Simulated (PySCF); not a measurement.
Predicted microwave data (PySCF, PBE0-D3(BJ)/def2-SVP geometry optimisation, gas phase) for one isomer of C7H15OPS:

| Property | Result |
| --- | --- |
| Rotational constants | A = 1501, B = 708.1, C = 649.4 MHz |
| Dipole components | \|μa\| = 3.00 D, \|μb\| = 1.94 D, \|μc\| = 2.70 D |
| Inertial defect | -272.13 u·Å² |
| κ | -0.86 |

Problem. Which candidate fits, each taken in the one conformer that was computed?
A. `[CH2:1]=[CH:2][CH2:3][P@:4](=[O:5])([CH2:6][CH3:7])[CH2:8][S:9][CH3:10]` with C1–C2–C3–P4 119°, C2–C3–P4–O5 58°, C3–P4–C6–C7 -57°, C3–P4–C8–S9 172°, P4–C8–S9–C10 71°
B. `[OH:1][CH2:2][P:3]1(=[S:4])[CH2:5][CH2:6][CH2:7][CH2:8][CH2:9][CH2:10]1` with H–O1–C2–P3 -44°, O1–C2–P3–S4 51°, C2–P3–C5–C6 -170°, P3–C5–C6–C7 -77°, C5–C6–C7–C8 59°, C6–C7–C8–C9 -74°

Solution. B. It is OCP1(=S)CCCCCC1, an asymmetric top, point group C1. The candidates at the same level (rigid rotor, commonest isotopes):

```json
{"SMILES": "OCP1(=S)CCCCCC1", "A (MHz)": "1501", "B (MHz)": "708.1", "C (MHz)": "649.4", "μa (D)": "3.00", "μb (D)": "1.94", "μc (D)": "2.70", "Δ (u·Å²)": "-272.13", "point group": "C1", "rotor": "asymmetric top"}
{"SMILES": "C=CC[P@](=O)(CC)CSC", "A (MHz)": "1761", "B (MHz)": "575.5", "C (MHz)": "503.9", "μa (D)": "1.10", "μb (D)": "1.84", "μc (D)": "1.91", "Δ (u·Å²)": "-162.11", "point group": "C1", "rotor": "asymmetric top"}
```

`C=CC[P@](=O)(CC)CSC` has C 22 % too low. No structure here is proved a minimum.

Timing: of two timed runs behind this (PBE0-D3(BJ)/def2-SVP geometry optimisation; inputs of 25 atoms), the shorter took 5.1 min of wall time and the longer 6.3 min, on one thread of Arm Neoverse N1 or Arm Neoverse V1. The hosts were shared, so the times are rough.
